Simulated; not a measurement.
Consider the ligand exchange at the Si–C bond: `FC([SiH3])Br` + `OP[SiH3]` → `OP([SiH3])[SiH3]` + `FCBr`.

Calculated with an electronic-structure code (gas phase, PBE0-D4/def2-TZVP geometries, no zero-point term in ΔE). CBS: MP2 limit from def2 TZ/QZ plus the TZ coupled-cluster correction, frozen cores. Functionals use def2-TZVPP. For Br outer-core shells are correlated without core-valence functions, which leaves a few kJ/mol of doubt a bond. Scalar relativity is left out up to krypton. Each species was taken in one conformer, which may not be the lowest.

```json
{"species": "`FC([SiH3])Br`", "PBE0-D4 energy (Eh)": "-3003.49310"}
{"species": "`OP[SiH3]`", "PBE0-D4 energy (Eh)": "-708.80069"}
{"species": "`OP([SiH3])[SiH3]`", "PBE0-D4 energy (Eh)": "-999.39163"}
{"species": "`FCBr`", "PBE0-D4 energy (Eh)": "-2712.91936"}
```

Task: Work out ΔE.

Result: ΔE = (-999.39163) + (-2712.91936) − (-3003.49310) − (-708.80069) = -0.01720 Eh = -10.8 kcal/mol. CCSD(T)/CBS gives -8.5 kcal/mol.

Largest T1 diagnostic among the species: 0.014.

The D4 term adds −1.0 kcal/mol with B3LYP and −0.6 kcal/mol with PBE0; it sums over pairs of atoms, weighted by their polarisabilities, and B3LYP, whose exchange is more repulsive, gets the larger term. In def2-TZVPP, CCSD(T) changes the Hartree–Fock value by −0.9 kcal/mol (the triples alone add −0.3 kcal/mol) and MP2 changes it by −1.1 kcal/mol.

B3LYP here is the variant with VWN-RPA as its local correlation; programs differ in this.

Wall times of runs on species here (5 to 11 atoms): PBE0-D4/def2-TZVPP single point (4 runs), 0.85 to 2.9 s each; CCSD(T)/def2-TZVPP single point (4 runs), 4.7 to 96 s each. They ran on 2 to 4 threads of various Arm Neoverse and Intel Xeon processors (where recorded). Some hosts were shared, so the times are rough. The program was a development build.
